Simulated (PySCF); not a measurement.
## A series of derivatives of CC(C)C([SiH3])C=O

Parent skeleton `[CH3:1][CH:2]([CH3:3])[CH:4]([SiH3:5])[CH:6]=[O:7]`; one hydrogen on atom 6 is replaced by X. Hydrogens on one atom are averaged.

[PySCF 2.14.0 with density-fitted response routines: GFN2-xTB geometry; GIAO PBE0/pcSseg-1 shieldings; fast rotation and ring inversion assumed for equivalent nuclei; non-relativistic; one conformer; no solvent model]

Shifts are taken against calculated references (same method and geometry level): 13C (186.93 ppm) and 29Si (349.16 ppm) and 1H (31.72 ppm) vs TMS; 17O (336.08 ppm) vs H2O.

Four derivatives gave (δ, ppm):
```json
{"compound": "1", "C1": "26.0", "C2": "36.8", "C3": "20.4", "C4": "48.2", "Si5": "-48.8", "C6": "210.1", "O7": "676.6", "H(C1)": "1.08", "H(C2)": "2.01"}
{"compound": "2", "C1": "26.0", "C2": "34.2", "C3": "24.4", "C4": "46.7", "Si5": "-76.4", "C6": "185.2", "O7": "472.6", "H(C1)": "1.15", "H(C2)": "2.41"}
{"compound": "3", "C1": "24.0", "C2": "32.6", "C3": "26.1", "C4": "43.2", "Si5": "-62.1", "C6": "177.4", "O7": "408.1", "H(C1)": "1.00", "H(C2)": "2.36"}
{"compound": "4", "C1": "21.2", "C2": "36.7", "C3": "25.5", "C4": "42.6", "Si5": "-49.0", "C6": "212.0", "O7": "655.8", "H(C1)": "1.56", "H(C2)": "2.00"}
```

Q: Their substituents are CH2CN, CHF2, N=CH2, NH2. Which is which?

A: 1: X = CH2CN (CC(C)[C@H]([SiH3])C(=O)CC#N); 2: X = N=CH2 (C=NC(=O)[C@@H]([SiH3])C(C)C); 3: X = NH2 (CC(C)[C@@H]([SiH3])C(N)=O); 4: X = CHF2 (CC(C)[C@@H]([SiH3])C(=O)C(F)F).

Unscaled 17O shifts of doubly bonded oxygen tend to come out too high, by tens of ppm or more. Experimental scales use liquid or dissolved standards, which lie at an offset from isolated H2O (liquid H2O: subtract about 36 ppm).

Cost: 4 timed runs behind this (PBE0/pcSseg-1 NMR shielding; inputs of 21 to 23 atoms) needed 43 to 72 s of wall time each, on one thread of Arm Neoverse V1. The hosts were shared, so the times are rough.
